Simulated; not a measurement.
All-electron atom: Ni4+ in [Ar] 3d6.

Method: scalar-relativistic Kohn-Sham, r2SCAN, spin-polarised, spherical densities, finite nucleus; open shells are filled with parallel spins first; meta-GGA in the generalised Kohn-Sham scheme; Fermi nuclear charge, rms radius 3.7757 fm; computed with a radial shooting solver on a logarithmic mesh with Libxc functionals.

Energy parts (hartree):
| part | energy |
|---|---|
| total | -1516.53346 |
| kinetic | 1537.82449 |
| electron-nucleus | -3584.55284 |
| Hartree | 592.08658 |
| exchange-correlation | -61.89169 |

Orbitals (lengths in bohr, moments of r in powers of bohr; r(90%) holds 90 % of the orbital's charge):
\begin{tabular}{lrrrrr}
orbital & occ. & eigenvalue (hartree) & <r> & r(90%) & <r^2> \\ \hline
1s down & 1 & -305.1079 & 0.05410 & 0.0966 & 0.003938 \\
1s up & 1 & -305.1071 & 0.05410 & 0.0966 & 0.003938 \\
2s up & 1 & -38.88096 & 0.2447 & 0.379 & 0.07072 \\
2s down & 1 & -38.75307 & 0.2442 & 0.378 & 0.07038 \\
2p up & 3 & -33.71101 & 0.2155 & 0.352 & 0.05701 \\
2p down & 3 & -33.61438 & 0.2149 & 0.351 & 0.05667 \\
3s up & 1 & -6.60133 & 0.7261 & 1.08 & 0.6063 \\
3s down & 1 & -6.35167 & 0.7309 & 1.09 & 0.6144 \\
3p up & 3 & -5.06904 & 0.7545 & 1.15 & 0.6662 \\
3p down & 3 & -4.82028 & 0.7616 & 1.17 & 0.6793 \\
3d up & 5 & -2.61864 & 0.8282 & 1.37 & 0.8473 \\
3d down & 1 & -2.36980 & 0.8538 & 1.42 & 0.9082 \\
4s up & 0 & -1.69200 & 1.942 & 2.81 & 4.251 \\
4s down & 0 & -1.60567 & 2.011 & 2.91 & 4.553 \\
4p up & 0 & -1.34005 & 2.193 & 3.19 & 5.439 \\
4p down & 0 & -1.27521 & 2.281 & 3.32 & 5.873 \\
\end{tabular}

The highest occupied level is 3d down at -64.486 eV. The density falls to 0.001 e/bohr^3 at r = 2.43 bohr. Spin moment in Bohr magnetons: 4.

The calculation behind this needed 0.15 s (wall time) on one thread (processor not recorded).
